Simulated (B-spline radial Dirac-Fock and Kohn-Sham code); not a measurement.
Level of theory: the independent-particle Dirac-Slater model, thresholds from Dirac-Fock; an atomic code on a B-spline grid. Kinetic energies are from the vacuum level. Open shells are spread statistically over j, without multiplet splitting. Without correlation, outer binding energies are uncertain by a few eV, most for open f shells.

Q: A free atom or ion in its tabulated ground configuration is ionised with 6680 eV photons and gives these photoelectron lines. Identify it and assign the lines.

| kinetic energy (eV) | relative cross section |
| --- | --- |
| 1379.5 | 41.1 |
| 1721.1 | 57.1 |
| 2016.0 | 100.0 |
| 5499.9 | 9.1 |
| 5641.1 | 8.4 |
| 5697.8 | 14.8 |
| 5944.0 | 3.9 |
| 5955.5 | 5.4 |
| 6382.1 | 2.0 |
| 6433.1 | 1.6 |
| 6444.3 | 2.9 |
| 6528.7 | 0.65 |
| 6530.5 | 0.90 |

A: I⁷⁺, [Kr] 4d10. Binding energies are hν less the kinetic energy: 2s 5300.5 eV, 2p1/2 4958.9 eV, 2p3/2 4664.0 eV, 3s 1180.1 eV, 3p1/2 1038.9 eV, 3p3/2 982.2 eV, 3d3/2 736.0 eV, 3d5/2 724.5 eV, 4s 297.9 eV, 4p1/2 246.9 eV, 4p3/2 235.7 eV, 4d3/2 151.3 eV, 4d5/2 149.5 eV.

Q: A free atom or ion in its tabulated ground configuration is ionised with 3570 eV photons and gives these photoelectron lines. Identify it and assign the lines.

```
kinetic energy (eV)  relative cross section
             1724.0                    34.1
             1913.2                    46.2
             2046.0                    90.2
             2369.4                    71.5
             2397.5                   100.0
             3158.7                     9.0
             3233.2                    10.4
             3262.5                    19.5
             3386.7                    11.9
             3391.9                    16.5
             3487.4                     1.7
             3510.7                     1.6
             3515.0                     2.9
             3530.5                    0.48
             3531.2                    0.60
```

A: Eu³⁺, [Xe] 4f6. Binding energies are hν less the kinetic energy: 3s 1846.0 eV, 3p1/2 1656.8 eV, 3p3/2 1524.0 eV, 3d3/2 1200.6 eV, 3d5/2 1172.5 eV, 4s 411.3 eV, 4p1/2 336.8 eV, 4p3/2 307.5 eV, 4d3/2 183.3 eV, 4d5/2 178.1 eV, 5s 82.55 eV, 5p1/2 59.25 eV, 5p3/2 54.98 eV, 4f5/2 39.50 eV, 4f7/2 38.84 eV.

Q: A free atom or ion in its tabulated ground configuration is ionised with 4120 eV photons and gives these photoelectron lines. Identify it and assign the lines.

```
kinetic energy (eV)  relative cross section
              90.50                   100.0
             2411.0                     3.2
             2593.6                     4.0
             2889.1                    10.7
             3178.2                    12.2
             3231.7                    16.7
             3614.2                     7.0
             3628.2                     8.6
             3713.0                    0.96
             3787.9                     1.1
             3860.1                     2.7
             3972.3                     2.4
             3983.2                     3.3
             4069.3                    0.19
             4081.2                    0.41
             4099.1                    0.41
             4100.5                    0.49
```

A: Cm²⁺, [Rn] 5f8. Binding energies are hν less the kinetic energy: 3d5/2 4029.5 eV, 4s 1709.0 eV, 4p1/2 1526.4 eV, 4p3/2 1230.9 eV, 4d3/2 941.8 eV, 4d5/2 888.3 eV, 4f5/2 505.8 eV, 4f7/2 491.8 eV, 5s 407.0 eV, 5p1/2 332.1 eV, 5p3/2 259.9 eV, 5d3/2 147.7 eV, 5d5/2 136.8 eV, 6p1/2 50.75 eV, 6p3/2 38.80 eV, 5f5/2 20.87 eV, 5f7/2 19.53 eV.

Q: A free atom or ion in its tabulated ground configuration is ionised with 3650 eV photons and gives these photoelectron lines. Identify it and assign the lines.

| kinetic energy (eV) | relative cross section |
| --- | --- |
| 916.9 | 100.0 |
| 3213.8 | 6.8 |
| 3264.4 | 0.81 |
| 3265.8 | 1.6 |

A: S⁸⁺, [He] 2s2 2p4. Binding energies are hν less the kinetic energy: 1s 2733.1 eV, 2s 436.2 eV, 2p1/2 385.6 eV, 2p3/2 384.2 eV.

Q: A free atom or ion in its tabulated ground configuration is ionised with 8210 eV photons and gives these photoelectron lines. Identify it and assign the lines.

```
kinetic energy (eV)  relative cross section
             1025.1                   100.0
             6870.3                     7.5
             6972.8                     1.4
             6984.2                     2.6
```

A: Mn¹⁶⁺, [He] 2s2 2p5. Binding energies are hν less the kinetic energy: 1s 7184.9 eV, 2s 1339.7 eV, 2p1/2 1237.2 eV, 2p3/2 1225.8 eV.

Values without a named source are computed, but for edge energies of neutral atoms, which are taken from tables.

Time and hardware: 3 of the runs behind this took 2.3 to 15 s of wall time each, on one thread of various Arm Neoverse and Intel Xeon processors. The hosts were shared with other jobs.
